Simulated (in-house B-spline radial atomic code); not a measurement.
## Response and correlation of Og LXXXIII (Og82+)

Closed shell [Ar] 3d10 4s2 4p6. Computed with an all-electron radial atomic-structure program (B-spline basis): Dirac-Hartree-Fock, relativistic RPA (time-dependent Dirac-Hartree-Fock) for the response and second-order many-body perturbation theory for correlation, no-pair Dirac-Coulomb Hamiltonian, finite nucleus.

The configuration is carried over from the isoelectronic series.

Command:
```bash
python run_mb.py task.json out
```
Settings (nuclear radius in fm, box in bohr, cutoff in hartree):
```
basis_form          2
Z                   118
core_configuration  [Ar] 3d10 4s2 4p6
rms_radius          6.13519
mass_number         295
speed_of_light      137.036
box_radius          1.312
lmax                7
intervals           53
virtual_cutoff      348100.0
```

Cost of the run: 6.7 s on 1 thread of Arm Neoverse V1 (shared host).

```csv
"multipole (bohr³, bohr⁵, bohr⁷)",uncoupled,coupled RPA
dipole,0.0046264,0.004398
quadrupole,0.00011509,?
octupole,1.04e-05,1.1922e-05
```

What is the coupled quadrupole polarisability?

0.00011838 atomic units, +3 % against the uncoupled value.

Which subshells carry the dipole polarisability?

4p3/2 86.8 %, 4p1/2 10.0 %, 3d5/2 1.5 %.

What does the dipole shielding factor come to?

The dipole shielding factor is 0.307, against the exact N/Z = 36/118 = 0.305 of the non-relativistic theorem.

Dipole polarisability at imaginary frequency:

```
u (Eh)  α(iu) (bohr³)
     0       0.004398
  15.1       0.003181
  37.8       0.001642
  75.6      0.0008384
   113      0.0005469
   151      0.0003958
   227      0.0002439
   302      0.0001685
   378       0.000123
   529       7.39e-05
   756       4.11e-05
  1130      2.037e-05
  1510      1.205e-05
  2270      5.648e-06
  3780      2.137e-06
  7560      5.544e-07
```

What dispersion coefficients follow for two such ions (the dispersion part alone)?

C6 = (3/π)∫α(iu)²du = 0.0004293 hartree·bohr⁶ and C8 = 8.272e-05 hartree·bohr⁸.

Lowest J = 1 odd-parity excitations:

```tsv
energy (eV)	oscillator strength	leading channel	weight
332.31	0.046	4p3/2 → d3/2	0.993
589.31	1.42	4p3/2 → d5/2	0.991
1662.6	1.97	4p1/2 → d3/2	0.999
2135.3	1.14	4p3/2 → s1/2	1.0
3011.9	0.124	4p3/2 → d3/2	0.998
3116.8	0.994	4p3/2 → d5/2	0.998
3437.3	0.115	4p1/2 → s1/2	0.999
3806.7	0.269	4s1/2 → p1/2	0.998
```

Second-order correlation energy by the highest angular momentum of the excited pair (hartree): s -0.071, p -0.3696, d -0.8226, f -0.8546, g -0.2641, h -0.1089, i -0.04851, k -0.0242.

What is the second-order correlation energy at the partial-wave limit?

The listed waves sum to -2.5635 hartree; extrapolating the increments as (l + 1/2)⁻⁴ gives -2.613 hartree, -1.98 eV per electron.
